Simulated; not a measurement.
Someone meant to run HF/STO-3G on C3H12N2Si3, singlet, at the geometry of the source list.

The program was given this input:
Input:
```yaml
crystal:
  periodic: [false, false, false]
  atoms:
    - {symbol: C, position_ang: [-0.18930000, 1.86150000, 1.17490000]}
    - {symbol: C, position_ang: [-0.20220000, 0.75340000, 0.41040000]}
    - {symbol: C, position_ang: [-1.52450000, 0.39810000, -0.31760000]}
    - {symbol: N, position_ang: [-2.41130000, -0.36830000, 0.57920000]}
    - {symbol: Si, position_ang: [-1.20980000, -0.62220000, -1.92350000]}
    - {symbol: Si, position_ang: [0.87150000, -1.24100000, -1.12280000]}
    - {symbol: N, position_ang: [0.89010000, -0.12030000, 0.20320000]}
    - {symbol: Si, position_ang: [2.45260000, -0.16860000, 0.88940000]}
    - {symbol: H, position_ang: [0.68890000, 2.19090000, 1.71730000]}
    - {symbol: H, position_ang: [-1.07470000, 2.48160000, 1.27980000]}
    - {symbol: H, position_ang: [-2.04830000, 1.31010000, -0.62900000]}
    - {symbol: H, position_ang: [-2.66550000, 0.23320000, 1.36280000]}
    - {symbol: H, position_ang: [-1.86970000, -1.12540000, 1.00000000]}
    - {symbol: H, position_ang: [-1.12250000, 0.26370000, -3.12300000]}
    - {symbol: H, position_ang: [-2.15290000, -1.76340000, -2.12870000]}
    - {symbol: H, position_ang: [1.95930000, -0.94920000, -2.09450000]}
    - {symbol: H, position_ang: [0.89500000, -2.63190000, -0.59870000]}
    - {symbol: H, position_ang: [3.39790000, 0.54790000, -0.00120000]}
    - {symbol: H, position_ang: [2.42100000, 0.51760000, 2.20370000]}
    - {symbol: H, position_ang: [2.89450000, -1.56760000, 1.11810000]}
basis:
  gaussian:
    orbitals: STO-3G
hamiltonian:
  xc: hf
total_charge: 1
```

Output, abridged:

```
Functional definition: HF
813 factors; integrals over basis functions are off by at most 3.8e-5 eV
mean field evaluation 1: about -29476.0503 eV, gradient 2.4e1 eV
mean field evaluation 2: about -29476.3682 eV, gradient 2.4e1 eV
mean field evaluation 4: about -29478.8473 eV, gradient 3.9e0 eV
mean field evaluation 8: about -29478.9160 eV, gradient 2.5e-1 eV
mean field evaluation 16: about -29478.9358 eV, gradient 6.0e-2 eV
mean field evaluation 32: about -29478.9490 eV, gradient 2.6e-3 eV
mean field evaluation 64: about -29475.1489 eV, gradient 1.1e1 eV
mean field evaluation 96: about -29478.6034 eV, gradient 1.6e0 eV
mean field -29478.94902217 eV, -1083.3313950154 hartree, gradient 3.3e-5 eV, S^2 0.750000; 4 other end points of the search recorded, 0 dependent functions left out
reference -29478.94902217 eV, -1083.3313950154 hartree; 43, 42 occupied and 21, 22 virtual orbitals, 813 factors
Total energy: -29478.94902217 eV, -1083.3313950154 hartree
```

### Question
Find the mistake and give the fix.

### Answer
The charge was typed as 1. The run ends without an error, but with the wrong result: -1083.33140 Eh against -1083.49760 Eh for the correct input (104.3 kcal/mol). Signs: <S^2> 0.75 in place of 0.00. Mend: total_charge 0.
```diff
   xc: hf
-total_charge: 1
```
